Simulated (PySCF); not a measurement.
Precursor series Zr Cl-CH3. All species are isolated molecules in the gas phase. One relaxed conformer stands for each flexible species; it need not be the lowest.

The HOMO from two functionals at the same geometries (BP86-D3(BJ)/def2-SVP), both in PySCF: PBE-D3(BJ)/def2-TZVP and B3LYP-D3(BJ)/def2-TZVP. B3LYP has the VWN-RPA correlation part, as in Gaussian. 

| species | PBE-D3(BJ)/def2-TZVP (eV) | B3LYP-D3(BJ)/def2-TZVP (eV) |
|---|---|---|
| 0 of 4 Cl replaced by CH3 ([Zr(Cl)4]) | -8.34 | -9.43 |
| 2 of 4 Cl replaced by CH3 ([Zr(Cl)2(CH3)2]) | -6.85 | -7.97 |
| 3 of 4 Cl replaced by CH3 ([Zr(Cl)(CH3)3]) | -6.48 | -7.58 |
| 4 of 4 Cl replaced by CH3 ([Zr(CH3)4]) | -6.10 | -7.18 |

Over these rows, drawn at random from the members with no instability flagged (it was tested for open shells, ions and some series alone), PBE minus B3LYP-D3(BJ): mean +1.10 eV, from +1.08 eV to +1.12 eV.
